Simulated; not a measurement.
All-electron atom: the lawrencium ion Lr28+ in [Xe] 4f14 5d7. Calculated with a radial shooting solver on a logarithmic mesh with Libxc functionals: Dirac Kohn-Sham, LB94 model potential, spin-unpolarised, spherical densities, finite nucleus; open shells fill j = l - 1/2 first; Fermi nuclear charge, rms radius 5.95 fm (estimated from 0.836 A^(1/3) + 0.57 fm).

Normalised radial functions P(r) = r R(r) (large component), r in bohr:

r	5s1/2	5p3/2	5d5/2
0.001406	0.2775	0.0098	0.0001
0.001831	0.3106	0.0157	0.0002
0.002384	0.3400	0.0248	0.0004
0.003104	0.3609	0.0389	0.0008
0.004042	0.3664	0.0603	0.0016
0.005263	0.3471	0.0920	0.0034
0.006853	0.2925	0.1376	0.0069
0.008923	0.1922	0.1999	0.0138
0.01162	0.0412	0.2799	0.0271
0.01513	-0.1522	0.3718	0.0519
0.0197	-0.3562	0.4588	0.0959
0.02565	-0.5067	0.5063	0.1689
0.0334	-0.5130	0.4628	0.2798
0.04349	-0.2953	0.2749	0.4264
0.05664	0.1364	-0.0677	0.5782
0.07375	0.5958	-0.4674	0.6587
0.09603	0.7341	-0.6896	0.5520
0.125	0.2795	-0.4685	0.1694
0.1628	-0.5696	0.2104	-0.4142
0.212	-1.0509	0.8756	-0.8677
0.2761	-0.4934	0.8238	-0.7575
0.3595	0.7945	-0.1322	0.0392
0.4681	1.6684	-1.2507	1.0435
0.6095	1.4743	-1.5816	1.5102
0.7936	0.7255	-1.0548	1.1856
1.033	0.1934	-0.3897	0.5403
1.346	0.0246	-0.0726	0.1315
1.752	0.0012	-0.0058	0.0147

5s1/2: eigenvalue -1231.8 eV, 4 radial nodes at r = 0.0123, 0.0526, 0.137, 0.307 bohr, <r> = 0.517 bohr, 90 % of the charge inside 0.725 bohr. 5p3/2: eigenvalue -1009.0 eV, 3 radial nodes at r = 0.0541, 0.152, 0.349 bohr, <r> = 0.593 bohr, 90 % of the charge inside 0.832 bohr. 5d5/2: eigenvalue -853.42 eV, 2 radial nodes at r = 0.136, 0.356 bohr, <r> = 0.635 bohr, 90 % of the charge inside 0.900 bohr.

The calculation behind this took 0.2 s of wall time on one thread (processor not recorded).
